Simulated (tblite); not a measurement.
Parent: `[F:1][C@H:2]1[CH2:3][SiH2:4][CH:5]=[CH:6][SiH2:7]1` with F1–C2–C3–Si4 -175°, C2–C3–Si4–C5 -46°, C3–Si4–C5–C6 14°, C5–C6–Si7–C2 14°, C4H9FSi2.

Structures optimised with GFN2-xTB, isolated species. One conformer each, not checked by frequencies here.

| coordinate of the parent | value |
| --- | --- |
| F1–C2 | 1.400 Å |
| C2–C3 | 1.518 Å |
| C3–Si4 | 1.899 Å |
| Si4–C5 | 1.885 Å |
| C5=C6 | 1.334 Å |
| C6–Si7 | 1.883 Å |
| C2–Si7 | 1.919 Å |
| F1–C2–C3 | 109.2° |
| F1–C2–Si7 | 108.2° |
| C3–C2–Si7 | 113.3° |
| C2–C3–Si4 | 111.4° |
| C3–Si4–C5 | 108.5° |
| Si4–C5–C6 | 125.1° |
| C5–C6–Si7 | 125.4° |
| C2–Si7–C6 | 106.9° |

How does the shared frame change in `[CH3:1][CH2:2][C@@H:3]1[SiH2:4][CH:5]=[CH:6][SiH2:7][C@@H:8]1[F:9]` with C1–C2–C3–Si4 -75°, C2–C3–Si4–C5 -69°, C3–Si4–C5–C6 -22°, C5–C6–Si7–C8 -6°, C6–Si7–C8–F9 165°, C6H13FSi2? Atoms pair as F1 = F9, C2 = C8, C3 = C3, Si4 = Si4, C5 = C5, C6 = C6, Si7 = Si7 (parent first).

```json
{"parent": "F1–C2", "relative": "F9–C8", "value in the relative": "1.400 Å", "change": "0.000"}
{"parent": "C2–C3", "relative": "C8–C3", "value in the relative": "1.524 Å", "change": "+0.006"}
{"parent": "C3–Si4", "relative": "C3–Si4", "value in the relative": "1.908 Å", "change": "+0.009"}
{"parent": "Si4–C5", "relative": "Si4–C5", "value in the relative": "1.885 Å", "change": "0.000"}
{"parent": "C5=C6", "relative": "C5=C6", "value in the relative": "1.334 Å", "change": "0.000"}
{"parent": "C6–Si7", "relative": "C6–Si7", "value in the relative": "1.883 Å", "change": "0.000"}
{"parent": "C2–Si7", "relative": "C8–Si7", "value in the relative": "1.919 Å", "change": "0.000"}
{"parent": "F1–C2–C3", "relative": "F9–C8–C3", "value in the relative": "109.5°", "change": "+0.3"}
{"parent": "F1–C2–Si7", "relative": "F9–C8–Si7", "value in the relative": "108.4°", "change": "+0.2"}
{"parent": "C3–C2–Si7", "relative": "C3–C8–Si7", "value in the relative": "115.0°", "change": "+1.7"}
{"parent": "C2–C3–Si4", "relative": "C8–C3–Si4", "value in the relative": "108.0°", "change": "-3.4"}
{"parent": "C3–Si4–C5", "relative": "C3–Si4–C5", "value in the relative": "107.5°", "change": "-1.0"}
{"parent": "Si4–C5–C6", "relative": "Si4–C5–C6", "value in the relative": "124.8°", "change": "-0.3"}
{"parent": "C5–C6–Si7", "relative": "C5–C6–Si7", "value in the relative": "125.5°", "change": "+0.1"}
{"parent": "C2–Si7–C6", "relative": "C8–Si7–C6", "value in the relative": "107.0°", "change": "+0.1"}
```

Of the parent's bonds, C3–Si4 changes most (+0.009 Å). Bonds of the relative outside the shared frame: C1–C2 1.523, C2–C3 1.532 Å. Point group C1 → C1.

How does the shared frame change in `[N:1]#[C:2][C@@H:3]1[SiH2:4][CH:5]=[CH:6][SiH2:7][C@H:8]1[F:9]` with C2–C3–Si4–C5 -70°, C3–Si4–C5–C6 -18°, C5–C6–Si7–C8 -8°, C6–Si7–C8–F9 -76°, C5H8FNSi2? Atoms pair as F1 = F9, C2 = C8, C3 = C3, Si4 = Si4, C5 = C5, C6 = C6, Si7 = Si7 (parent first).

```csv
parent,relative,value in the relative,change
F1–C2,F9–C8,1.395 Å,-0.005
C2–C3,C8–C3,1.527 Å,+0.009
C3–Si4,C3–Si4,1.929 Å,+0.030
Si4–C5,Si4–C5,1.882 Å,-0.003
C5=C6,C5=C6,1.334 Å,0.000
C6–Si7,C6–Si7,1.882 Å,-0.001
C2–Si7,C8–Si7,1.924 Å,+0.005
F1–C2–C3,F9–C8–C3,107.7°,-1.5
F1–C2–Si7,F9–C8–Si7,108.0°,-0.2
C3–C2–Si7,C3–C8–Si7,113.7°,+0.4
C2–C3–Si4,C8–C3–Si4,110.2°,-1.2
C3–Si4–C5,C3–Si4–C5,106.9°,-1.6
Si4–C5–C6,Si4–C5–C6,125.4°,+0.3
C5–C6–Si7,C5–C6–Si7,125.8°,+0.4
C2–Si7–C6,C8–Si7–C6,107.3°,+0.4
```

Of the parent's bonds, C3–Si4 changes most (+0.030 Å). Bonds of the relative outside the shared frame: N1≡C2 1.146, C2–C3 1.426 Å. Point group C1 → C1.

How does the shared frame change in `[H]/[N:1]=[CH:2]\[C@@H:3]1[SiH2:4][CH:5]=[CH:6][SiH2:7][C@@H:8]1[F:9]` with N1–C2–C3–Si4 -91°, C2–C3–Si4–C5 -173°, C3–Si4–C5–C6 16°, C5–C6–Si7–C8 11°, C6–Si7–C8–F9 72°, C5H10FNSi2? Atoms pair as F1 = F9, C2 = C8, C3 = C3, Si4 = Si4, C5 = C5, C6 = C6, Si7 = Si7 (parent first).

| parent | relative | value in the relative | change |
| --- | --- | --- | --- |
| F1–C2 | F9–C8 | 1.398 Å | -0.002 |
| C2–C3 | C8–C3 | 1.522 Å | +0.004 |
| C3–Si4 | C3–Si4 | 1.923 Å | +0.024 |
| Si4–C5 | Si4–C5 | 1.885 Å | 0.000 |
| C5=C6 | C5=C6 | 1.334 Å | 0.000 |
| C6–Si7 | C6–Si7 | 1.882 Å | -0.001 |
| C2–Si7 | C8–Si7 | 1.920 Å | +0.001 |
| F1–C2–C3 | F9–C8–C3 | 108.7° | -0.5 |
| F1–C2–Si7 | F9–C8–Si7 | 107.5° | -0.7 |
| C3–C2–Si7 | C3–C8–Si7 | 112.8° | -0.5 |
| C2–C3–Si4 | C8–C3–Si4 | 109.5° | -1.9 |
| C3–Si4–C5 | C3–Si4–C5 | 106.9° | -1.6 |
| Si4–C5–C6 | Si4–C5–C6 | 125.9° | +0.8 |
| C5–C6–Si7 | C5–C6–Si7 | 125.2° | -0.2 |
| C2–Si7–C6 | C8–Si7–C6 | 106.6° | -0.3 |

Of the parent's bonds, C3–Si4 changes most (+0.024 Å). Bonds of the relative outside the shared frame: N1=C2 1.256, C2–C3 1.487 Å. Point group C1 → C1.

How does the shared frame change in `[CH3:1][C:2](=[S:3])[C@@H:4]1[SiH2:5][CH:6]=[CH:7][SiH2:8][C@H:9]1[F:10]` with C1–C2–C4–Si5 93°, C2–C4–Si5–C6 -172°, C4–Si5–C6–C7 11°, C6–C7–Si8–C9 16°, C7–Si8–C9–F10 -172°, C6H11FSSi2? Atoms pair as F1 = F10, C2 = C9, C3 = C4, Si4 = Si5, C5 = C6, C6 = C7, Si7 = Si8 (parent first).

```tsv
parent	relative	value in the relative	change
F1–C2	F10–C9	1.399 Å	-0.001
C2–C3	C9–C4	1.520 Å	+0.002
C3–Si4	C4–Si5	1.930 Å	+0.031
Si4–C5	Si5–C6	1.882 Å	-0.003
C5=C6	C6=C7	1.334 Å	0.000
C6–Si7	C7–Si8	1.883 Å	0.000
C2–Si7	C9–Si8	1.922 Å	+0.003
F1–C2–C3	F10–C9–C4	109.5°	+0.3
F1–C2–Si7	F10–C9–Si8	107.6°	-0.6
C3–C2–Si7	C4–C9–Si8	112.5°	-0.8
C2–C3–Si4	C9–C4–Si5	110.4°	-1.0
C3–Si4–C5	C4–Si5–C6	107.9°	-0.6
Si4–C5–C6	Si5–C6–C7	126.0°	+0.9
C5–C6–Si7	C6–C7–Si8	125.1°	-0.3
C2–Si7–C6	C9–Si8–C7	106.1°	-0.8
```

Of the parent's bonds, C3–Si4 changes most (+0.031 Å). Bonds of the relative outside the shared frame: C1–C2 1.488, C2=S3 1.633, C2–C4 1.477 Å. Point group C1 → C1.

How does the shared frame change in `[CH3:1][O:2][CH2:3][C@@H:4]1[SiH2:5][CH:6]=[CH:7][SiH2:8][C@H:9]1[F:10]` with C1–O2–C3–C4 171°, O2–C3–C4–Si5 -32°, C3–C4–Si5–C6 -166°, C4–Si5–C6–C7 9°, C6–C7–Si8–C9 16°, C7–Si8–C9–F10 -171°, C6H13FOSi2? Atoms pair as F1 = F10, C2 = C9, C3 = C4, Si4 = Si5, C5 = C6, C6 = C7, Si7 = Si8 (parent first).

| parent | relative | value in the relative | change |
| --- | --- | --- | --- |
| F1–C2 | F10–C9 | 1.404 Å | +0.004 |
| C2–C3 | C9–C4 | 1.514 Å | -0.004 |
| C3–Si4 | C4–Si5 | 1.908 Å | +0.009 |
| Si4–C5 | Si5–C6 | 1.892 Å | +0.007 |
| C5=C6 | C6=C7 | 1.334 Å | 0.000 |
| C6–Si7 | C7–Si8 | 1.880 Å | -0.003 |
| C2–Si7 | C9–Si8 | 1.918 Å | -0.001 |
| F1–C2–C3 | F10–C9–C4 | 109.3° | +0.1 |
| F1–C2–Si7 | F10–C9–Si8 | 108.3° | +0.1 |
| C3–C2–Si7 | C4–C9–Si8 | 113.0° | -0.3 |
| C2–C3–Si4 | C9–C4–Si5 | 113.0° | +1.6 |
| C3–Si4–C5 | C4–Si5–C6 | 107.2° | -1.3 |
| Si4–C5–C6 | Si5–C6–C7 | 126.5° | +1.4 |
| C5–C6–Si7 | C6–C7–Si8 | 124.9° | -0.5 |
| C2–Si7–C6 | C9–Si8–C7 | 106.5° | -0.4 |

Of the parent's bonds, C3–Si4 changes most (+0.009 Å). Bonds of the relative outside the shared frame: C1–O2 1.403, O2–C3 1.411, C3–C4 1.521 Å. Point group C1 → C1.

All values are computed, not measured.

Timing: 6 timed runs behind this (GFN2-xTB geometry optimisation; inputs of 16 to 23 atoms) needed 0.73 to 2 s of wall time each (median 1.2 s), on one thread of Arm Neoverse N1 or Arm Neoverse V1. The hosts were shared with other jobs, which can slow a run.
